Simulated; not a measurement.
`N=C=C[SiH2][SiH3]` → `CC1=N[SiH2][SiH2]1`  (isomerisation)

Computed with an electronic-structure code on PBE0-D4/def2-TZVP structures; ΔE is electronic, products minus reactants. CBS: MP2 limit from def2 TZ/QZ plus the TZ coupled-cluster correction, frozen cores. DFT in def2-TZVPP. Each species was taken in one conformer, which may not be the lowest.

```
         level  ΔE (kcal/mol)
     r2SCAN-D4          -10.3
       PBE0-D4          -13.5
        B2PLYP          -11.1
           PBE          -10.4
        r2SCAN          -10.2
MP2/def2-QZVPP          -15.8
 MP2/CBS(def2)          -16.1
CCSD/CBS(def2)          -14.8
```

Q: What does CCSD(T)/CBS give? (Estimate.)

A: the program gave: -15.0 kcal/mol. The listed levels differ from it by 4.7, 1.5, 3.9, 4.6, 4.8, -0.8, -1.1, 0.2 kcal/mol.

Largest T1 diagnostic among the species: 0.015.

From PBE to PBE0 (25 % exact exchange), in def2-TZVPP and without D4, ΔE moves by −2.5 kcal/mol. The D4 term adds −1.3 kcal/mol with B3LYP and −0.6 kcal/mol with PBE0; it sums over pairs of atoms, weighted by their polarisabilities, and B3LYP, whose exchange is more repulsive, gets the larger term. In def2-TZVPP, CCSD(T) changes the Hartree–Fock value by −4.0 kcal/mol (the triples alone add −0.3 kcal/mol) and MP2 changes it by −5.1 kcal/mol.

CCSD(T)/CBS has its own doubt, a few kJ/mol and more with outer-core shells, so smaller differences from it don't rank the levels.

B3LYP here is the variant with VWN-RPA as its local correlation; programs differ in this.

Wall times of runs on species here (12 atoms): PBE0-D4/def2-TZVPP single point (2 runs), 1.9 to 2 s each; MP2/def2-QZVPP single point (2 runs), 15 to 16 s each; PBE0-D4/def2-TZVP relaxation (2 runs), 12 to 38 s each; PBE0-D4/def2-TZVP vibrational analysis, 99 s. They ran on 4 threads of Intel Xeon 6975P-C. The hosts were shared with other jobs. The program was a development build.
